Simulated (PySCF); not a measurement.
**Two-dimensional NMR puzzle**

Compound of formula C₇H₉O₃P. Correlations simulated from computed shifts and the bond graph:

HSQC (one-bond C–H):
| δH | δC |
| --- | --- |
| 7.94 | 135.6 |
| 7.87 | 133.3 |
| 7.67 | 133.7 |
| 7.63 | 138.2 |
| 2.56 | 23.9 |

COSY cross peaks (H two or three bonds apart, from the bond graph; peaks can be absent where the dihedral angle is near 90°):
| δH | δH |
| --- | --- |
| 7.87 | 7.67 |
| 7.67 | 7.63 |

HMBC (two and three bonds, from the bond graph):
| δH | δC |
| --- | --- |
| 7.94 | 143.4, 138.2, 135.5, 133.3, 23.9 |
| 7.87 | 138.2, 135.6, 135.5, 133.7 |
| 7.67 | 143.4, 138.2, 135.5, 133.3 |
| 7.63 | 143.4, 135.6, 133.7, 133.3, 23.9 |
| 2.56 | 143.4, 138.2, 135.6 |

Carbons without hydrogens: δ 143.4, 135.5.

Level of theory: shielding tensors at PBE0/pcSseg-1 (GIAO), GFN2-xTB structure, in PySCF 2.14.0 with density-fitted response routines (in vacuum, a single conformation, no relativistic terms, fast rotation and ring inversion assumed for equivalent nuclei).

References, each an isolated molecule treated in the same way: 1H (σref 31.72), 13C (σref 186.93) against TMS.

Exchangeable hydrogens are left out of these lists.

Task: Which molecule is this?

Result: SMILES Cc1cccc(P(=O)(O)O)c1.

Atom-mapped SMILES (the numbers label the heavy atoms): `[CH3:1][c:2]1[cH:3][cH:4][cH:5][c:6]([P:7](=[O:8])([OH:9])[OH:10])[cH:11]1`; H(Xn) means a hydrogen on atom n.

- δC 143.4 is C2, a substituted aromatic carbon.
- δC 138.2 is C3, an aromatic CH (δH 7.63).
- δC 135.6 is C11, an aromatic CH (δH 7.94).
- δC 135.5 is C6, a substituted aromatic carbon.
- δC 133.7 is C4, an aromatic CH (δH 7.67).
- δC 133.3 is C5, an aromatic CH (δH 7.87).
- δC 23.9 is C1, a methyl carbon on an aromatic ring (δH 2.56).
- HMBC from δH 7.94 reaches the proton-free carbons C2, C6.
- HMBC from δH 7.87 reaches the proton-free carbon C6.
- HMBC from δH 7.67 reaches the proton-free carbons C2, C6.
- HMBC from δH 7.63 reaches the proton-free carbon C2.
- COSY links 7.87–7.67, 7.67–7.63.

This is the structure that produced the data.

OH and NH positions are those of a molecule without intermolecular hydrogen bonds; in solution they move with solvent, concentration and temperature, and exchange usually removes their couplings. Shifts are as computed. Against solution values, carbons near 30 ppm lie about +3 ppm off and those near 130 ppm about +5 ppm. Of 1211 compounds with measured shifts, 218 miss one by over three times the rms of a fit or turn the order of signals round; such compounds aren't used in these exercises.

Run time: the PBE0/pcSseg-1 NMR shielding run behind this (20 atoms in its input) took 60 s on one thread of Arm Neoverse V2, with a peak memory of 1.1 GiB. The host was shared with other jobs.
